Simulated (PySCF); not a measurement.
formaldehyde (CH2O), SMILES C=O. Atoms are numbered in the order given.

```xyz
4

C      0.0000     0.0000    -0.5246
O      0.0000     0.0000     0.6712
H      0.0000    -0.9404    -1.1112
H      0.0000     0.9404    -1.1112
```
Charge 0, spin multiplicity 1.

Coordinates come from a PBE0-D3(BJ)/def2-TZVPD optimisation.

All values below come from CAM-B3LYP/def2-TZVPD in PySCF.

Mulliken values depend strongly on the basis, most of all with diffuse functions as here. ESP charges are fitted to the potential on shells at 1.4 to 2.0 van der Waals radii. Atomic charges (e):

| atom | IAO | meta-Löwdin | ESP fit | Mulliken |
|---|---|---|---|---|
| C1 | 0.15 | … | 0.35 | -0.14 |
| O2 | -0.37 | … | -0.40 | -0.35 |
| H3 | 0.11 | … | 0.03 | 0.24 |
| H4 | 0.11 | … | 0.03 | 0.24 |

**Question.** Complete the blanks. (The exact figures need the calculation; the answer reports its results.)

**Answer.** 
- C1, meta-Löwdin: 0.19
- O2, meta-Löwdin: -0.36
- H3, meta-Löwdin: 0.08
- H4, meta-Löwdin: 0.08
